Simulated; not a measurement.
C3H6O, charge +1, doublet, at a GFN2-xTB geometry (a state made from the parent by changing its charge; the spin is typed, not shown lowest). Base run: CAM-B3LYP/def2-SVP run with an electronic-structure code.

Input for the program:
Input:
```yaml
crystal:
  periodic: [false, false, false]
  atoms:
    - {symbol: C, position_ang: [-1.18597595, -0.14441293, -0.71373654]}
    - {symbol: C, position_ang: [-0.01271310, -0.00375321, 0.24223374]}
    - {symbol: C, position_ang: [1.25579545, 0.16576373, -0.57745768]}
    - {symbol: O, position_ang: [-0.07584897, -0.02317817, 1.41320140]}
    - {symbol: H, position_ang: [-1.30258545, -1.21644870, -0.90209386]}
    - {symbol: H, position_ang: [-1.03621479, 0.37090044, -1.65944088]}
    - {symbol: H, position_ang: [-2.06911206, 0.23818194, -0.19380452]}
    - {symbol: H, position_ang: [2.08828814, -0.17109857, 0.04700893]}
    - {symbol: H, position_ang: [1.22921474, -0.37762274, -1.51942441]}
    - {symbol: H, position_ang: [1.35456264, 1.23592760, -0.78409358]}
basis:
  gaussian:
    orbitals: def2-SVP
hamiltonian:
  xc: cam_b3lyp
total_charge: 1
magnetization: {spin_polarized: true, initial_magnetization: 1}
```

Each row names what was changed in the base input (with any setting that the change needs).

| change | ΔE vs base (mEh) |
|---|---|
| base | 0.000 |
| accuracy = high | -0.003 |
| lower_state_search = light | 0.000 |
| final_grid = 14, 28, 59 | 0.000 |
| lower_state_search = full | 0.000 |
| forces = on | -0.003 |
| lower_state_search = off | 0.000 |
| final_grid = 4, 8, 17 | 0.163 |
| final_grid = 10, 20, 41 | 0.000 |
| fitting.mean_field = cc-pVTZ-JKFIT | -0.069 |
| nuclear_model = gaussian | 0.021 |
